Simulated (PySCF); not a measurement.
**TDDFT excited states: C3H10Ge2**

C₃H₁₀Ge₂.
Atom-mapped SMILES: `[CH2:1]=[CH:2][CH2:3][GeH2:4][GeH3:5]` (hydrogens: H6, H7 on C1; H8 on C2; H9, H10 on C3; H11, H12 on Ge4; H13, H14, H15 on Ge5)

Structure used (PBE0-D3(BJ)/def2-SVP), in Å, numbered top down from 1:
```xyz
15
C3H10Ge2 angstrom
C      2.162    0.151   -1.072
C      1.493   -0.092    0.058
C      0.763   -1.350    0.379
Ge    -1.191   -1.151    0.134
Ge    -2.017    0.855    1.216
H      2.651    1.113   -1.248
H      2.247   -0.603   -1.861
H      1.438    0.703    0.813
H      0.928   -1.658    1.424
H      1.085   -2.179   -0.271
H     -1.488   -1.080   -1.378
H     -1.906   -2.390    0.717
H     -1.212    2.086    0.760
H     -1.880    0.733    2.747
H     -3.501    1.091    0.880
```

Computed, not measured: PySCF, TDDFT wB97X-D/def2-SVPD, vertical, gas phase, core orbitals frozen in the response. Relativistic effects, spin–orbit coupling among them, are left out although an element past zinc is present.

Problem. What does the calculation give for the low-lying excited states?

Solution. 

| state | E (eV) | λ (nm) | ν̃ (cm⁻¹) | f | main configurations (H = HOMO, L = LUMO) |
| --- | --- | --- | --- | --- | --- |
| S1 | 6.74 | 184.0 | 54360 | 0.503 | H→L (73%), H→L+2 (12%) |
| S2 | 6.82 | 181.9 | 54980 | 0.0053 | H→L+2 (75%), H→L (10%) |
| S3 | 7.14 | 173.8 | 57550 | 0.038 | H→L+1 (78%) |
| S4 | 7.32 | 169.3 | 59080 | 0.036 | H-1→L+2 (53%), H-1→L (9%), H-1→L+3 (9%) |
| S5 | 7.35 | 168.6 | 59320 | 0.0044 | H→L+3 (40%), H→L+4 (18%), H-1→L (11%) |
| S6 | 7.42 | 167.0 | 59890 | 0.053 | H-1→L (51%), H→L+4 (16%), H-1→L+2 (15%) |
| S7 | 7.63 | 162.5 | 61550 | 0.283 | H-1→L+1 (55%), H-1→L (12%) |
| S8 | 7.70 | 161.0 | 62130 | 0.278 | H→L+5 (30%), H→L+3 (18%), H-1→L+1 (17%) |
| S9 | 7.76 | 159.8 | 62600 | 0.037 | H-1→L+3 (31%), H-1→L+4 (20%), H→L+3 (19%) |
| S10 | 7.90 | 156.9 | 63750 | 0.066 | H→L+5 (20%), H-1→L+3 (18%), H→L+4 (17%) |

Triplets (Tamm–Dancoff): T1 4.31 eV, H→L (55%), H→L+2 (12%); T2 6.51 eV, H→L+2 (45%), H-1→L+2 (22%); T3 6.63 eV, H-1→L+1 (51%), H→L+1 (22%); T4 6.84 eV, H-1→L+4 (33%), H-1→L+3 (24%), H→L+3 (9%).

The lowest singlet lies at 6.74 eV (184 nm, vacuum ultraviolet) and is strong; its leading configuration is HOMO→LUMO (73%). The lowest level is also the most intense of those listed (f = 0.503). Löwdin shares by element: HOMO carbon 72%, germanium 10% or more (atoms not listed hold the other 18%); LUMO carbon 36% or more, germanium 31% (atoms not listed hold the other 33%). The listed states span 1.16 eV, and the widest gap between neighbours is 0.32 eV (S2 to S3). Orbital energies (eV): HOMO-3 -11.19, HOMO-2 -10.99, HOMO-1 -9.78, HOMO -8.92, LUMO 1.63, LUMO+1 1.66, LUMO+2 1.91. The oscillator strengths of these states sum to 1.302; summed over the whole spectrum of an exact calculation they would give the number of electrons, 92 (Thomas–Reiche–Kuhn). The vertical ionisation energy (ΔSCF) is 9.05 eV, 1.15 eV above S10. Singlets were solved by full linear response, triplets in the Tamm–Dancoff approximation.

One conformer stands for the species.

Timing: the TDDFT wB97X-D/def2-SVPD run behind this (15 atoms in its input) needed 2.3 min on one thread (processor not recorded).
